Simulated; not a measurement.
Values are calculated unless marked as measured or tabulated.
Species: Rf7+. Configuration: [Rn] 5f11.

Level of theory: Dirac Kohn-Sham, PBEsol, spin-unpolarised, spherical densities, point nucleus; open shells fill j = l - 1/2 first (a radial shooting solver on a logarithmic mesh with Libxc functionals).

Energy parts (hartree):
| part | energy |
|---|---|
| total | -38757.9737 |
| kinetic | 52012.7496 |
| electron-nucleus | -103953.4863 |
| Hartree | 13776.5709 |
| exchange-correlation | -593.8080 |

Orbitals (lengths in bohr, moments of r in powers of bohr; <r^-3> diverges for s and p1/2):
orbital  occ.  eigenvalue (hartree)  <r^-3>
1s1/2       2             -5800.522       -
2s1/2       2             -1141.067       -
2p1/2       2             -1103.552       -
2p3/2       4             -838.7205   55680
3s1/2       2             -301.6729       -
3p1/2       2             -284.8459       -
3p3/2       4             -221.8833   14590
3d3/2       4             -197.0178    2629
3d5/2       6             -185.3588    1863
4s1/2       2             -84.99946       -
4p1/2       2             -77.20378       -
4p3/2       4             -59.80163    4119
4d3/2       4             -47.99822   715.5
4d5/2       6             -44.99712   490.5
4f5/2       6             -29.44788   129.7
4f7/2       8             -28.59461   119.1
5s1/2       2             -23.05759       -
5p1/2       2             -19.77447       -
5p3/2       4             -15.07174    1108
5d3/2       4             -10.37766   169.0
5d5/2       6              -9.68415   113.6
5f5/2       6              -4.33447   19.83
5f7/2       5              -4.20892   17.88
6s1/2       2              -6.31812       -
6p1/2       2              -5.22463       -
6p3/2       4              -4.28237   217.1

The highest occupied level is 5f7/2 at -114.53 eV. The density falls to 0.001 e/bohr^3 at r = 2.76 bohr. Summed over all electrons, <r^2> = 35.43 bohr^2, which gives a Langevin (diamagnetic) susceptibility term of -28.1 x 10^-6 cm^3/mol.

The calculation behind this needed 0.23 s of wall time on one thread (processor not recorded).
